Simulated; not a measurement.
Results of a calculation; reference values are marked as such.
Excited configurations of Hs III: one electron is placed in a higher orbital outside [Rn] 5f14 6d4 7s1. The ground configuration is [Rn] 5f14 6d5 7s1. Level of theory: scalar-relativistic Kohn-Sham, r2SCAN, spin-polarised, spherical densities, finite nucleus; open shells are filled with parallel spins first (spin-orbit coupling, left out, can overturn this in heavy ions); meta-GGA in the generalised Kohn-Sham scheme; Fermi nuclear charge, rms radius 5.97 fm (estimated from 0.836 A^(1/3) + 0.57 fm) (a radial shooting solver on a logarithmic mesh with Libxc functionals). Excitation = E - E(ground); binding = E(ion) - E, where the ion is the core of charge +3; n* = 3/sqrt(2 binding) in atomic units, and the quantum defect is n - n*.

| outer orbital | excitation (eV) | binding (eV) | n* | quantum defect | eigenvalue (eV) | <r> (bohr) |
|---|---|---|---|---|---|---|
| 6f | 21.737 | 8.558 | 3.783 | 2.217 | -6.572 | 4.875 |
| 7p | 11.121 | 19.175 | 2.527 | 4.473 | -16.175 | 3.178 |
| 7d | 19.670 | 10.625 | 3.395 | 3.605 | -8.805 | 4.997 |
| 7f | 24.664 | 5.631 | 4.663 | 2.337 | -4.630 | 8.975 |

The Delta-SCF ionisation energy is 30.295 eV (NIST Atomic Spectra Database: 29.3 eV, semi-empirical). Self-interaction in the functional shifts the binding energies and quantum defects, so they are the method's values and not measured ones. Open shells are spherical and high-spin; term and fine-structure splittings are not resolved. Spin-orbit splitting is averaged out at the scalar-relativistic level.

Cost: 6 timed runs behind this took 0.41 to 0.5 s of wall time each (median 0.45 s), on one thread (processor not recorded).
